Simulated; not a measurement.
The cluster ScC₄⁻. Total charge -1; triplet. Geometry PBE0-D4/def2-SVP, that of the neutral doublet; atoms count from 1.

```xyz
5

Sc   -0.367    1.316    0.303
C    -1.083   -0.532    1.184
C    -0.246   -0.928    0.321
C     0.633   -0.462   -0.642
C     1.062    0.607   -1.167
```

The highest occupied level of the charge -1 triplet lies above zero (up to 0.19 eV). By energy differences its removal costs 1.29 eV (vertical, to the charge 0 doublet, at PBE0-D4/def2-TZVPD); a positive level beside a positive removal energy at the same level points to self-interaction error. The structure comes from a short search, and lower isomers may exist.

(1) Estimate the Mulliken populations from the PBE0/def2-TZVPD orbitals of the program.

(2) Where does the spin sit?

(3) And the Mayer bond orders between bonded heavy atoms (over 0.3)?

## Answers

(1) 
```json
{"atom": "Sc1", "charge (e)": "0.22", "spin (α − β)": "1.48", "d electrons": "1.48"}
{"atom": "C2", "charge (e)": "-0.92", "spin (α − β)": "0.29", "d electrons": "–"}
{"atom": "C3", "charge (e)": "0.31", "spin (α − β)": "-0.03", "d electrons": "–"}
{"atom": "C4", "charge (e)": "0.31", "spin (α − β)": "-0.03", "d electrons": "–"}
{"atom": "C5", "charge (e)": "-0.92", "spin (α − β)": "0.29", "d electrons": "–"}
```
Mulliken values and Mayer orders depend strongly on the basis. With diffuse functions, as here, like atoms can get unlike values, and bond orders can come out too low or too high.

(2) Summed by element: Sc 1.48, C 0.52, of 2 unpaired in all. Largest on single atoms: Sc1 1.48, C2 0.29, C5 0.29.

(3) Sc1–C2 0.89 (2.17 Å); Sc1–C3 0.49 (2.25 Å); Sc1–C4 0.49 (2.25 Å); Sc1–C5 0.89 (2.17 Å); C2–C3 1.09 (1.27 Å); C3–C4 1.04 (1.38 Å); C4–C5 1.09 (1.27 Å).
